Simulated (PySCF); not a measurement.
CH7BOP2, SMILES B(OC)(P)P.

Coordinates come from a B3LYP-D3(BJ)/def2-SVP optimisation. The structure was generated by enumeration, and PubChem lists no compound with its InChIKey, so it may never have been made. One conformer was computed; it need not be the lowest.

Two levels are set side by side: PBE/def2-TZVP (PySCF) and ωB97X/def2-TZVP (PySCF). Same geometry, gas phase. Differences are taken from unrounded values.

```
quantity                     ωB97X    PBE  PBE minus ωB97X
---------------------------  -----  -----  ---------------
orbital gap (eV)             10.49   4.12            -6.38
highest occupied level (eV)  -9.12  -5.75             3.37
lowest empty level (eV)       1.37  -1.64            -3.01
dipole moment (D)             2.31   2.18            -0.13
mean polarisability (bohr³)   83.0   87.8              4.8
```

Without exact exchange PBE keeps part of each electron's self-repulsion, which lifts occupied levels and narrows the gap. Loosely held outer electrons make PBE densities more polarisable. Differences between two approximate levels are no errors against the true value.

Rough cost on one machine, each run with all the roots and properties that it gave: ωB97X against PBE within a factor of 2.
